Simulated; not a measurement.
Isolated molecules relaxed with PBE0-D4/def2-TZVP; ΔE leaves out vibrations. CCSD(T)/CBS adds triple-zeta CCSD(T) − MP2 to the extrapolated MP2 energy (def2 sets, frozen cores). def2 core potentials past Kr. For Y outer-core shells are correlated without core-valence functions, which leaves a few kJ/mol of doubt a bond. Scalar relativity is left out up to krypton. Each species was taken in one conformer, which may not be the lowest.

Reaction (redistribution): `[NH2][Y]([NH2])[NH2]` + `[F][Zn][CH2]Cl` → `[NH2][Y]([NH2])[Cl]` + `N[CH2][Zn][F]`

`[NH2][Y]([NH2])[NH2]`:

Cartesian coordinates in Å:
```
N 0.271 -1.752 -1.222
Y -0.001 0.000 0.000
N -0.366 -0.206 2.112
N 0.094 1.959 -0.890
H 0.248 -2.718 -0.917
H 0.448 -1.780 -2.219
H -0.507 0.539 2.784
H -0.431 -1.070 2.638
H -0.016 2.850 -0.420
H 0.260 2.178 -1.866
```

`[F][Zn][CH2]Cl`:

Cartesian coordinates in Å:
```
F -1.093 -2.719 -0.524
Zn -0.461 -1.105 -0.298
C 0.239 0.668 -0.022
Cl 0.648 0.866 1.711
H -0.484 1.443 -0.274
H 1.150 0.847 -0.592
```

`[NH2][Y]([NH2])[Cl]`:

Cartesian coordinates in Å:
```
N -0.384 -1.491 1.034
Y 0.581 -0.183 -0.340
N -0.333 1.719 -0.610
Cl 2.651 -0.842 -1.563
H -1.225 -1.298 1.566
H -0.097 -2.430 1.287
H -1.172 2.059 -0.153
H -0.020 2.466 -1.220
```

`N[CH2][Zn][F]`:

```xyz
8

N     0.938   -0.215    0.815
C    -0.188    0.474    0.190
Zn   -1.040   -0.656   -1.132
F    -1.811   -1.686   -2.327
H     1.696   -0.352    0.160
H     1.312    0.331    1.583
H    -0.955    0.648    0.952
H     0.048    1.456   -0.242
```

```
         level  ΔE (kcal/mol)
 HF/def2-TZVPP          -34.3
MP2/def2-TZVPP          -29.5
```

What does CCSD(T)/CBS give? (Estimate.)

The calculation gave: -29.2 kcal/mol. The listed levels differ from it by -5.1, -0.3 kcal/mol.

Largest T1 diagnostic among the species: 0.015.

In def2-TZVPP, CCSD(T) changes the Hartree–Fock value by +4.8 kcal/mol (the triples alone add +0.7 kcal/mol) and MP2 changes it by +4.8 kcal/mol. From PBE to PBE0 (25 % exact exchange), in def2-TZVPP and without D4, ΔE moves by −1.8 kcal/mol.

CCSD(T)/CBS has its own doubt, a few kJ/mol and more with outer-core shells, so smaller differences from it don't rank the levels.

Wall times of runs on species here (6 to 10 atoms): PBE0-D4/def2-TZVPP single point (4 runs), 2.1 to 2.4 s each; PBE0-D4/def2-TZVP relaxation (4 runs), 14 to 18 s each; PBE0-D4/def2-TZVP vibrational analysis (3 runs), 62 to 96 s each; CCSD(T)/def2-TZVPP single point (2 runs), 1.8 to 2.4 min each. They ran on 4 threads of Arm Neoverse V1. The hosts were shared, so the times are rough. The program was a development build.
